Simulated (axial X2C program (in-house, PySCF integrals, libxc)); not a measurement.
What spin–orbit coupling does to RfBr

All values were computed with an in-house all-electron X2C program for linear molecules (integrals from PySCF). Spin-free means the one-electron spin-free X2C Hamiltonian; two-component (2c) means X2C with spin–orbit coupling and atomic mean-field two-electron Coulomb and Gaunt terms, so the difference of the two also holds small scalar two-electron terms. Basis: Rf dyall-v2z [12s14p10d8f], Br dyall-v2z [7s8p5d] (cores contracted in-house); Gaussian nuclei, density fitting, unrestricted open shells. Masses: Rf 267 u (mass number), Br 78.918 u.

Spin-free state: M_S = 1/2, Λ = 2 (beyond evenly filled blocks: δ+α); fragments Rf + Br.

```tsv
level	Re (Å)	ωe (cm⁻¹)	De (eV)	μ (D)
PBE0	2.546	217.8	4.553	-2.55
HF	2.625	204.2	3.721	-2.99
BP86	2.555	213.1	4.546	-2.28
PBE50	2.543	220.1	4.528	-2.76
```

Dipoles are positive if Br is the positive end.

(1) Within this multiplet, which Ω should lie lowest by the rule for regular and inverted multiplets?

Two-component determinant lowest at the distance of the search:

Ω = 3/2 (⟨Sz⟩ = -0.42, ⟨Lz⟩ = 1.92 at PBE0); fragments Rf + Br.

```csv
level,Re (Å),ωe (cm⁻¹),De (eV),μ (D)
PBE0,2.544,218.7,4.377,-2.38
HF,2.607,211.9,3.899,-2.33
BP86,2.553,213.4,4.371,-2.17
PBE50,2.541,221.8,4.367,-2.47
```

(2) From the two tables, how do the constants change at the PBE0 level (2c against spin-free)?

Occupations by symmetry block were frozen at the best pattern of an incomplete PBE0 search. Dissociation energies refer to the lowest single-determinant-based atoms at the same level and basis. Density functionals use the spin component along the axis (collinear). PBE0 can misorder states that lie within some tenths of an eV, so this need not be the ground state of the molecule. The nearest other spin-free determinant of the search, M_S = 1/2, Λ = 1, lies 0.21 eV up at the distance of the search. The functionals have no current-density term, which raises determinants with orbital currents, atoms included. The determinant is spin-polarised beyond a pure state at some levels (its spin-free form has ⟨S²⟩ too high), which makes Re and μ there less reliable.

Answers

(1) The open δ shell holds one electron, so the multiplet is regular: Ω = Λ − 1/2 = 3/2. The PBE0 2c search agrees.

(2) At the PBE0 level Re drops by 0.002 Å and ωe goes up by 0.9 cm⁻¹; De changes by -0.176 eV.

Time and hardware: 8 timed runs behind this (inputs of 2 atoms) took 5.6 to 30 s of wall time each (median 15 s), on one thread (processor not recorded).
